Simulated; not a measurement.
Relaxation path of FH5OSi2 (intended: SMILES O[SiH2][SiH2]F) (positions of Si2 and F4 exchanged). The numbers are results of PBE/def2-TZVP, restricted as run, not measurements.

SMILES: F[SiH2][SiH2]O
```xyz
9

O     -1.8832     0.7425     0.3318
Si     1.5917     0.6334     1.6829
Si     1.2910     0.1341     0.1007
F     -0.8285    -0.5497    -0.0721
H     -1.7354     1.4171    -0.3779
H     -1.0911    -0.9880    -1.4511
H     -1.0544    -1.6723     0.8501
H      2.1927    -0.9750    -0.2444
H      1.5171     1.2579    -0.8200
```
Charge 0, spin multiplicity 1.

Energy above the end point at the optimiser's evaluations (trial steps that it rejected included):

```tsv
evaluation	kcal/mol
1	352.64
4	178.59
8	119.34
11	57.04
14	22.74
17	9.35
21	2.85
24	0.55
27	0.08
30	0.01
34	0.00
37	0.00
```

Distances along the way (Å):

| evaluation | F4–H7 | Si2–H6 | Si2–H7 | Si3–F4 |
|---|---|---|---|---|
| 1 | 1.47 | 4.43 | 3.61 | 2.23 |
| 8 | 1.15 | 4.41 | 3.09 | 2.84 |
| 15 | 1.83 | 4.24 | 2.37 | 3.59 |
| 22 | 1.65 | 2.85 | 2.55 | 3.17 |
| 29 | 1.68 | 2.52 | 2.47 | 3.23 |
| 37 | 1.68 | 2.52 | 2.47 | 3.23 |

Outcome: it ends as a complex of H4OSi2 + FH (closest contact F4···H7 1.7 Å); minimum of the loosely bound pieces (C1). Distances between the pieces and their soft modes are only loosely converged. Another start of this set ends 94.1 kcal/mol lower at this level (the intended structure, SMILES O[SiH2][SiH2]F; C1).
